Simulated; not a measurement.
Input (B3LYP-D3(BJ)/def2-TZVP):

Input:
```yaml
crystal:
  periodic: [false, false, false]
  atoms:
    - {symbol: Li, position_ang: [1.40677919, 0.03016778, -0.02562090]}
    - {symbol: Cl, position_ang: [-0.03060840, 1.63725281, -0.02624516]}
    - {symbol: Li, position_ang: [-1.41098964, -0.01891983, -0.01434775]}
    - {symbol: Cl, position_ang: [0.02635373, -1.62603906, -0.01398690]}
basis:
  gaussian:
    orbitals: def2-TZVP
hamiltonian:
  xc: b3lyp
  dispersion: d3bj
relax: {f_tol: 0.002, max_steps: 150}
```

Output:

```
Functional definition: B3LYP
integrals: 0.03 GiB planned
784 factors; their error is unknown
mean field: 0.30 GiB planned
mean field evaluation 1: about -25460.3747 eV, gradient 2.9e1 eV
mean field evaluation 2: about -25460.2964 eV, gradient 3.4e1 eV
mean field evaluation 4: about -25462.6322 eV, gradient 5.1e-1 eV
mean field evaluation 8: about -25462.6964 eV, gradient 1.1e-3 eV
mean field -25462.69643756 eV, -935.7368348447 hartree, gradient 5.2e-5 eV, S^2 0.000000; 0 other end points of the search recorded, 0 dependent functions left out
the calculation of the forces begins
reference -25462.69668140 eV, -935.7368438058 hartree; 20, 20 occupied and 82, 82 virtual orbitals, 784 factors
relax step   1: F+E_penalty+E_count = -25462.92078774 eV  Δ(F+E_penalty+E_count) = +0.000e0 eV  max|allowed force component| = 8.616e-1 eV/Å  Δτ_max = 0.0000 Å  (22 SCF iters, accepted)
these checks for a lower state are left out or cut short: starts, cluster_reference, orbital_swaps, neighbouring_geometries, increment
integrals: 0.03 GiB planned
784 factors; their error is unknown
mean field: 0.29 GiB planned
mean field evaluation 16: about -25462.8331 eV, gradient 8.7e-5 eV
mean field -25462.83306128 eV, -935.7418556740 hartree, gradient 8.7e-5 eV, S^2 0.000000; 0 other end points of the search recorded, 0 dependent functions left out
the calculation of the forces begins
reference -25462.83330517 eV, -935.7418646368 hartree; 20, 20 occupied and 82, 82 virtual orbitals, 784 factors
relax step   2: F+E_penalty+E_count = -25463.04744996 eV  Δ(F+E_penalty+E_count) = -1.267e-1 eV  max|allowed force component| = 2.052e-1 eV/Å  Δτ_max = 0.1949 Å  (24 SCF iters, accepted)
these checks for a lower state are left out or cut short: starts, cluster_reference, orbital_swaps, neighbouring_geometries, increment
integrals: 0.03 GiB planned
784 factors; their error is unknown
mean field: 0.29 GiB planned
mean field -25462.84128612 eV, -935.7421579313 hartree, gradient 5.6e-5 eV, S^2 0.000000; 0 other end points of the search recorded, 0 dependent functions left out
the calculation of the forces begins
reference -25462.84152925 eV, -935.7421668662 hartree; 20, 20 occupied and 82, 82 virtual orbitals, 784 factors
relax step   3: F+E_penalty+E_count = -25463.06007246 eV  Δ(F+E_penalty+E_count) = -1.262e-2 eV  max|allowed force component| = 2.555e-1 eV/Å  Δτ_max = 0.0789 Å  (23 SCF iters, accepted)
these checks for a lower state are left out or cut short: starts, cluster_reference, orbital_swaps, neighbouring_geometries, increment
integrals: 0.03 GiB planned
784 factors; their error is unknown
mean field: 0.29 GiB planned
mean field -25462.85085875 eV, -935.7425097187 hartree, gradient 4.6e-5 eV, S^2 0.000000; 0 other end points of the search recorded, 0 dependent functions left out
the calculation of the forces begins
reference -25462.85110254 eV, -935.7425186780 hartree; 20, 20 occupied and 82, 82 virtual orbitals, 784 factors
relax step   4: F+E_penalty+E_count = -25463.06779064 eV  Δ(F+E_penalty+E_count) = -7.718e-3 eV  max|allowed force component| = 2.513e-2 eV/Å  Δτ_max = 0.0307 Å  (25 SCF iters, accepted)
these checks for a lower state are left out or cut short: starts, cluster_reference, orbital_swaps, neighbouring_geometries, increment
integrals: 0.03 GiB planned
784 factors; their error is unknown
mean field: 0.29 GiB planned
mean field -25462.85112216 eV, -935.7425193991 hartree, gradient 6.0e-5 eV, S^2 0.000000; 0 other end points of the search recorded, 0 dependent functions left out
the calculation of the forces begins
reference -25462.85136610 eV, -935.7425283635 hartree; 20, 20 occupied and 82, 82 virtual orbitals, 784 factors
relax step   5: F+E_penalty+E_count = -25463.06792315 eV  Δ(F+E_penalty+E_count) = -1.325e-4 eV  max|allowed force component| = 4.461e-4 eV/Å  Δτ_max = 0.0040 Å  (20 SCF iters, accepted)
integrals: 0.03 GiB planned
784 factors; their error is unknown
mean field: 0.29 GiB planned
mean field evaluation 32: about -25462.8511 eV, gradient 6.0e-5 eV
mean field -25462.85112216 eV, -935.7425193991 hartree, gradient 6.0e-5 eV, S^2 0.000000; 1 other end points of the search recorded, 0 dependent functions left out
the calculation of the forces begins
reference -25462.85136610 eV, -935.7425283635 hartree; 20, 20 occupied and 82, 82 virtual orbitals, 784 factors
Total energy: -25463.06816708 eV, -935.7504956528 hartree
Atom 0 at     1.280474     0.027976    -0.025182 Å, force     0.000023    -0.000002    -0.000000 eV/Å
Atom 1 at    -0.033173     1.785486    -0.026736 Å, force     0.000008    -0.000443     0.000002 eV/Å
Atom 2 at    -1.284707    -0.016745    -0.014919 Å, force    -0.000024    -0.000001     0.000000 eV/Å
Atom 3 at     0.028940    -1.774255    -0.013364 Å, force    -0.000007     0.000446    -0.000002 eV/Å
Dipole moment:     0.000000     0.000000    -0.000000 e Å
```
